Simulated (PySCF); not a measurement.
## Electron correlation in Ac⁺ (actinium, charge +1)

Starting occupation: [Rn] 7s2. All numbers are calculated (PySCF 2.14, X2C-1e with screened-nucleus spin-orbit coupling, Gaussian nucleus, in dyall-v2z with one added diffuse shell each of s, p, d, f type (27s24p18d11f, 266 functions)). Frozen: [Xe] 4f14; 20 electrons correlated; the 228 highest virtual spinors left out.

MP2 pair energies summed by pair of shells (mhartree):

```csv
pair,energy,share (%)
5d3/2-5d5/2,-123.86,20.9
5d5/2-5d5/2,-90.01,15.2
5d5/2-6p3/2,-50.89,8.6
5d3/2-5d3/2,-40.57,6.9
6p3/2-6p3/2,-37.79,6.4
6p1/2-6p3/2,-33.02,5.6
5d3/2-6p3/2,-32.28,5.5
5d5/2-6p1/2,-28.65,4.8
6p3/2-7s1/2,-28.19,4.8
5d5/2-6s1/2,-22.74,3.8
5d3/2-6p1/2,-19.95,3.4
7s1/2-7s1/2,-17.38,2.9
5d3/2-6s1/2,-15.00,2.5
6p3/2-6s1/2,-10.73,1.8
6p1/2-7s1/2,-10.07,1.7
6p1/2-6p1/2,-7.87,1.3
5d5/2-7s1/2,-7.12,1.2
6p1/2-6s1/2,-5.15,0.9
5d3/2-7s1/2,-4.65,0.8
6s1/2-6s1/2,-3.51,0.6
6s1/2-7s1/2,-2.16,0.4
```

Total MP2 correlation energy: -591.60 mhartree.

The virtual space was cut to 106 spinors, which keep -566.67 of the -591.60 mhartree of MP2 correlation.

| level | correlation energy (mhartree) |
| --- | --- |
| CCSD | -517.76 |
| (T) | -7.30 |
| CCSD(T) | -525.06 |

Diagnostics: T1 = 0.0087, largest double amplitude 0.082.

Question: Is a single reference adequate?

Answer: Mostly. T1 lies below 0.03, but a double amplitude of this size points to a near-degeneracy that CCSD handles and MP2 describes poorly.

The coupled-cluster values are those of the cut space; adding the MP2 remainder, -24.93 mhartree, estimates the full space.

This basis was not built for core-valence correlation, so the inner-shell part is incomplete.

Of two timed runs behind this, the shorter took 37 s of wall time and the longer 19 min, on 8 threads of Intel Xeon 6975P-C. The hosts were shared with other jobs, which can slow a run. Work shared with other runs, such as the integrals, isn't counted.
